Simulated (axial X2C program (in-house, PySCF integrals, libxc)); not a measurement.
## Which molecule has these constants?

Calculated with an in-house relativistic program for diatomic molecules, spin-free (one-electron X2C) or two-component (2c: spin–orbit coupling with atomic mean-field Coulomb and Gaunt terms, which also bring small scalar terms), in Dyall basis sets with cores contracted in-house; open shells are unrestricted.

A two-component PBE0 calculation in a Dyall 3-zeta basis gave Re = 2.079 Å, ωe = 528.1 cm⁻¹, De = 4.34 eV, dipole magnitude 0.86 D, Ω = 1/2.

Question: Which molecule is it?
A. SiCl
B. CCl
C. PbCl
D. GeCl
E. FlCl

Answer: A. The others have PbCl 2.485 Å and 297.6 cm⁻¹ (Ω = 1/2); CCl 1.650 Å and 889.3 cm⁻¹ (Ω = 1/2); FlCl 2.680 Å and 227.7 cm⁻¹ (Ω = 1/2); GeCl 2.178 Å and 399.5 cm⁻¹ (Ω = 1/2).

Each entry is the lowest single determinant of a limited PBE0 search at one distance. De goes to single-determinant-based atoms at the same level (for ions the charge split of lowest energy) and is withheld (n/a) where an atom does not fit its ground term or J level. Main or longest-lived isotopes. Some light 2c atoms are not at their ground J level, so De misses part of their lowering (0.04 eV or less). The functionals have no current term, which raises determinants with orbital currents.

Run times: 5 timed runs behind this (inputs of 2 atoms) needed 1.8 to 17 s of wall time each (median 5.8 s), on one thread of Arm Neoverse V1 or Intel Xeon at 2.3 GHz (where recorded). Some hosts were shared with other jobs.
